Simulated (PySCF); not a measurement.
**Simulated absorption spectrum**

Species: C4H12OSi2.
Numbering: `[SiH3:1][O:2][SiH2:3][CH:4]1[CH2:5][CH2:6][CH2:7]1` (hydrogens: H8, H9, H10 on Si1; H11, H12 on Si3; H13 on C4; H14, H15 on C5; H16, H17 on C6; H18, H19 on C7)

Structure used (GFN2-xTB), in Å, numbered top down from 1:
```xyz
19
C4H12OSi2 angstrom
Si    -3.300    0.164    0.437
O     -2.061   -0.736   -0.085
Si    -0.619   -1.246   -0.618
C      0.522    0.240   -0.913
C      1.984   -0.130   -1.224
C      2.375    0.288    0.199
C      1.003    0.952    0.369
H     -2.777    1.156    1.377
H     -4.207   -0.782    1.081
H     -3.895    0.805   -0.734
H     -0.103   -2.119    0.437
H     -0.879   -1.965   -1.867
H      0.080    0.920   -1.646
H      2.432    0.505   -1.988
H      2.173   -1.171   -1.483
H      3.240    0.944    0.285
H      2.512   -0.564    0.861
H      0.467    0.713    1.286
H      1.043    2.036    0.263
```

Theory: PySCF, TDDFT PBE0/def2-SVPD, vertical, gas phase, core orbitals frozen in the response.

Each state is given a Gaussian of 0.4 eV full width at half maximum, with ε(max) = 2.175×10⁸ f / Δν̃ (Δν̃ the width in cm⁻¹). The width is an assumption, not a result. The curve ends short of the highest state used, and states not computed would add to its high-energy end.

| E (eV) | ε (L mol⁻¹ cm⁻¹) |
| --- | --- |
| 5.98 | 0 |
| 6.01 | 0 |
| 6.03 | 0 |
| 6.06 | 1 |
| 6.09 | 1 |
| 6.12 | 2 |
| 6.14 | 3 |
| 6.17 | 4 |
| 6.20 | 7 |
| 6.23 | 10 |
| 6.25 | 12 |
| 6.28 | 17 |
| 6.31 | 23 |
| 6.34 | 30 |
| 6.36 | 35 |
| 6.39 | 44 |
| 6.42 | 53 |
| 6.45 | 61 |
| 6.47 | 67 |
| 6.50 | 74 |
| 6.53 | 80 |
| 6.56 | 85 |
| 6.58 | 87 |
| 6.61 | 90 |
| 6.64 | 93 |
| 6.67 | 96 |
| 6.69 | 100 |
| 6.72 | 108 |
| 6.75 | 122 |
| 6.78 | 142 |
| 6.80 | 159 |
| 6.83 | 192 |
| 6.86 | 233 |
| 6.89 | 281 |
| 6.91 | 316 |
| 6.94 | 371 |
| 6.97 | 427 |
| 7.00 | 480 |
| 7.02 | 511 |
| 7.05 | 551 |
| 7.08 | 578 |
| 7.11 | 591 |
| 7.13 | 591 |
| 7.16 | 580 |

Question: Where are the band maxima, and which computed states make them?

Answer: 174 nm (7.12 eV), ε about 590, made up of S2 (41%) and S3 (58%) (ε in L mol⁻¹ cm⁻¹; maxima over ε = 5, shares over 10%). The states used: S1 6.58 eV (f 0.0012); S2 7.05 eV (f 0.0039); S3 7.16 eV (f 0.0053); S4 7.63 eV (f 0.0025); S5 7.70 eV (f 0.019); S6 7.76 eV (f 0.0035).

Question: What would ε be at 7.12 eV, the highest of these maxima, with half the width (0.2 eV)?

Answer: About 1010 L mol⁻¹ cm⁻¹ against 592, a factor of about 1.7; a lone state at its own centre would give exactly 2.

Question: On this curve, what absorbance would a 10⁻³ mol/L sample give at 193 nm over a 1 cm path?

Answer: 193 nm is 6.424 eV, where ε is about 54 L mol⁻¹ cm⁻¹, so A = ε c l ≈ 0.054 (Beer–Lambert, with the gas-phase spectrum and the assumed width).

Question: Coming from long wavelengths, where does ε first pass 100 L mol⁻¹ cm⁻¹?

Answer: At about 185 nm (6.69 eV), 0.11 eV above S1.

One conformer stands for the species.

The TDDFT PBE0/def2-SVPD run behind this (19 atoms in its input) needed 54 s of wall time on one thread of Arm Neoverse V1, with a peak memory of 0.97 GiB. The host was shared with other jobs.
